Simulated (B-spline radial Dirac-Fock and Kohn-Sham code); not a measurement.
# Electron momentum distribution of Fr³⁰⁺: Compton profiles

System: the Fr³⁰⁺ ion, [Kr] 4d10 4f11.

Model: the impulse approximation on Dirac-Fock orbitals of the configuration average with a finite nucleus. Program: a B-spline atomic structure program. pz is in atomic units of momentum; subshell profiles are per electron, for a selection of subshells; open shells are spread over both j values by their weights.

```
 pz   J total   J 2s1/2   J 3d5/2   J 4f5/2   J 4f7/2
  0     2.688    0.0289    0.0269    0.0483    0.0488
0.5     2.682    0.0289    0.0269    0.0483    0.0488
0.6     2.679    0.0289    0.0269    0.0483    0.0488
0.8     2.673    0.0289    0.0269    0.0483    0.0488
  1     2.665    0.0288    0.0269    0.0483    0.0488
1.2     2.654    0.0288    0.0269    0.0483    0.0488
1.4     2.642    0.0287    0.0269    0.0483    0.0488
1.6     2.628    0.0287    0.0269    0.0483    0.0488
1.8     2.611    0.0286    0.0269    0.0483    0.0488
  2     2.593    0.0285    0.0269    0.0483    0.0488
2.5     2.536    0.0283    0.0269    0.0483    0.0488
  3     2.466    0.0280    0.0269    0.0482    0.0487
  4     2.283    0.0273    0.0268    0.0476    0.0481
  5     2.051    0.0265    0.0268    0.0460    0.0464
  7     1.538    0.0244    0.0263    0.0384    0.0384
 10    0.9450    0.0205    0.0242    0.0220    0.0217
 15    0.4812    0.0136    0.0170   0.00599   0.00577
 20    0.2760   0.00788   0.00957   0.00147   0.00139
 30    0.1100   0.00209   0.00225  0.000106  9.57e-05
 40   0.05230  0.000804  0.000501  1.09e-05  9.44e-06
 60   0.01703  0.000677  3.43e-05    < 1e-6    < 1e-6
100  0.003870  0.000291    < 1e-6    < 1e-6    < 1e-6
```

J(0) = 2.688. The 4d5/2 subshell gives the largest part, 14 %.

Mean momentum ⟨p⟩ by subshell (a.u.): 1s1/2 100, 2s1/2 35.7, 2p1/2 46.6, 2p3/2 38.7, 3s1/2 17.9, 3p1/2 21.3, 3p3/2 19.0, 3d3/2 22.8, 3d5/2 22.0, 4s1/2 9.70, 4p1/2 10.9, 4p3/2 10.0, 4d3/2 11.3, 4d5/2 11.0, 4f5/2 12.1, 4f7/2 11.9.

Values without a named source are computed, but for edge energies of neutral atoms, which are taken from tables.
